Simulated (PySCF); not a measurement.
# ¹⁹F chemical shifts

How the numbers were obtained: GFN2-xTB geometry, PBE0/pcSseg-1 with gauge-including orbitals, in PySCF 2.14.0 with density-fitted response routines (no solvent model, non-relativistic Hamiltonian, one computed conformer, fast rotation and ring inversion assumed for equivalent nuclei).

Shieldings were converted by a linear fit to measured shifts: ¹⁹F: δ = 146.13 − 0.903σ +14.6 on sp3 carbon (rms 6.0 ppm, 223 shifts, 7.0 ppm with the 5 outliers that the fit left out vs CFCl3, solution or neat liquid). A few per cent of atoms miss by over 2 rms, more outside the fitted compound classes.

Give the ¹⁹F shifts of `CC[C@@H]1CO[C@@H](C(F)F)O1`, `COC[SiH2]C/C([SiH3])=C\F`, `N#C[C@H]([SiH3])C(F)(F)F`, `CCC[C@@H]1O[C@H]1OC(F)F`.

Results:


| compound | environment | δ (ppm) |
| --- | --- | --- |
| [CH3:1][CH2:2][C@@H:3]1[CH2:4][O:5][C@@H:6]([CH:7]([F:8])[F:9])[O:10]1 | F8: fluorine of a CF2 group | -124.2 |
| [CH3:1][CH2:2][C@@H:3]1[CH2:4][O:5][C@@H:6]([CH:7]([F:8])[F:9])[O:10]1 | F9: fluorine of a CF2 group | -130.4 |
| COC[SiH2]C/C([SiH3])=C\F | vinylic fluorine | -89.4 |
| N#C[C@H]([SiH3])C(F)(F)F | fluorine of a CF3 group (×3) | -59.1 |
| [CH3:1][CH2:2][CH2:3][C@@H:4]1[O:5][C@H:6]1[O:7][CH:8]([F:9])[F:10] | F10: fluorine of a CF2 group | -85.1 |
| [CH3:1][CH2:2][CH2:3][C@@H:4]1[O:5][C@H:6]1[O:7][CH:8]([F:9])[F:10] | F9: fluorine of a CF2 group | -91.5 |

Time and hardware: 4 timed runs behind this (PBE0/pcSseg-1 NMR shielding; inputs of 12 to 22 atoms) took 18 to 70 s of wall time each, on one thread of various Arm Neoverse and Intel Xeon processors. The hosts were shared with other jobs.
